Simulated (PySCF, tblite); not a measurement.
C2H10FNSi2.
Structure used (GFN2-xTB), in Å, numbered top down from 1:
```
atom  x, y, z in Å
C1    -1.7511   -1.2049    0.1895
N2    -0.3308   -1.0325    0.4151
C3     0.2944    0.0245   -0.3889
Si4    2.1650   -0.3423   -0.2662
Si5   -0.2336    1.8082    0.0382
F6    -1.7293    2.0954   -0.5092
H7    -1.9080   -1.4437   -0.8629
H8    -2.1027   -2.0425    0.7912
H9    -2.3519   -0.3182    0.4329
H10   -0.1629   -0.8534    1.4002
H11   -0.0004   -0.1753   -1.4268
H12    2.3834   -1.7312   -0.6588
H13    2.9140    0.5727   -1.1312
H14    2.5930   -0.1401    1.1215
H15   -0.3605    1.9826    1.4800
H16    0.5736    2.8097   -0.6360
```

The calculation used CAM-B3LYP/def2-SVPD in PySCF (dipole) on a GFN2-xTB geometry, gas phase.

Masses are those of the commonest isotopes; rigid-rotor values at the optimised geometry. The values belong to one conformer with, in the numbering `[CH3:1][NH:2][C@H:3]([SiH3:4])[SiH2:5][F:6]`, C1–N2–C3–Si4 -164°, N2–C3–Si5–F6 -74°.

Task: Give the principal moments of inertia and the rotational constants in GHz.

Result: Ia = 189.22, Ib = 326.70, Ic = 479.43 u·Å²; 505379 MHz·u·Å²/I gives 2671, 1547 and 1054 MHz, that is A = 2.6708, B = 1.5469, C = 1.0541 GHz.

Task: What kind of rotor is it?

Result: An asymmetric top; Ray's κ = -0.390.

Task: What does the inertial defect say?

Result: Not planar: Δ = Ic − Ia − Ib = -36.50 u·Å². For a rigid frame Δ = −2 Σ m c², so Σ m c² = 18.25 u·Å² lies off the ab plane: 11.08 from hydrogen and 7.17 from heavier atoms. The atom farthest from that plane is 1.73 Å away.

Task: Give the other two planar moments, Paa and Pbb, and the rms extents of the mass along the axes.

Result: Paa = Σ m a² = (Ib + Ic − Ia)/2 = 308.45 and Pbb = Σ m b² = (Ia + Ic − Ib)/2 = 170.97 u·Å². With the mass M = 123.03 u, the rms extents √(P/M) along a, b and c are 1.58, 1.18, 0.39 Å.

Task: Where do the levels up to J = 4 lie, in K?

Result: Above 0(0,0), as E/k:
J = 1: 1(0,1) 0.125, 1(1,1) 0.179, 1(1,0) 0.202
J = 2: 2(0,2) 0.368, 2(1,2) 0.405, 2(1,1) 0.476, 2(2,1) 0.638, 2(2,0) 0.644
J = 3: 3(0,3) 0.720, 3(1,3) 0.740, 3(1,2) 0.881, 3(2,2) 1.012, 3(2,1) 1.041, 3(3,1) 1.344, 3(3,0) 1.345
J = 4: 4(0,4) 1.173, 4(1,4) 1.182, 4(1,3) 1.412, 4(2,3) 1.506, 4(2,2) 1.581, 4(3,2) 1.854, 4(3,1) 1.861, 4(4,1) 2.305, 4(4,0) 2.306
The levels of one J sum to (2J + 1)J(J + 1)(A + B + C)/3.

Task: Which types of transition are allowed, and where do some lines up to J = 3 fall?

Result: The dipole components are |μa| = 0.73 D, |μb| = 0.02 D, |μc| = 0.63 D. The squared components, which scale the intensities, stand as 1.00 : 0.00 : 0.76 (a : b : c). Some lines, for components of 0.1 D or more:

```
type  branch         J(Ka,Kc)    MHz  lower level (cm⁻¹)
   c       Q  3(1,3) ← 3(0,3)    418               0.501
   a       Q  1(1,0) ← 1(1,1)    493               0.124
   a       Q  3(2,1) ← 3(2,2)    599               0.703
   a       Q  2(1,1) ← 2(1,2)   1478               0.281
   a       R  1(0,1) ← 0(0,0)   2601               0.000
   c       Q  3(2,2) ← 3(1,2)   2728               0.612
   c       Q  2(2,1) ← 2(1,1)   3372               0.331
   c       R  1(1,0) ← 0(0,0)   4218               0.000
   a       R  2(1,1) ← 1(1,0)   5695               0.141
   c       Q  3(3,1) ← 3(2,1)   6325               0.723
   a       R  3(1,3) ← 2(1,2)   6991               0.281
   c       R  2(1,1) ← 1(0,1)   7312               0.087
   a       R  3(1,2) ← 2(1,1)   8447               0.331
   c       R  2(2,1) ← 1(1,1)   9559               0.124
   c       R  3(1,2) ← 2(0,2)  10687               0.256
   c       R  3(2,1) ← 2(1,1)  11774               0.331
   c       R  3(2,2) ← 2(1,2)  12653               0.281
   c       R  3(3,0) ← 2(2,0)  14620               0.447
   c       R  3(3,1) ← 2(2,1)  14727               0.443
```

Its GFN2-xTB frequencies are all real (lowest 27 cm⁻¹). No vibrational averaging or centrifugal distortion is included, and the geometry carries the error of its method. A rigid rotor knows nothing of inversion at nitrogen or internal rotation, which can split or shift real lines. Quadrupole hyperfine structure (14N) is left out.

The run took 63 s wall on an Arm Neoverse N1 with one thread, no GPU, shared host, and the process peaked at 0.96 GiB of memory. This is the CAM-B3LYP/def2-SVPD job that gave the dipole, with the excitations it also computed.
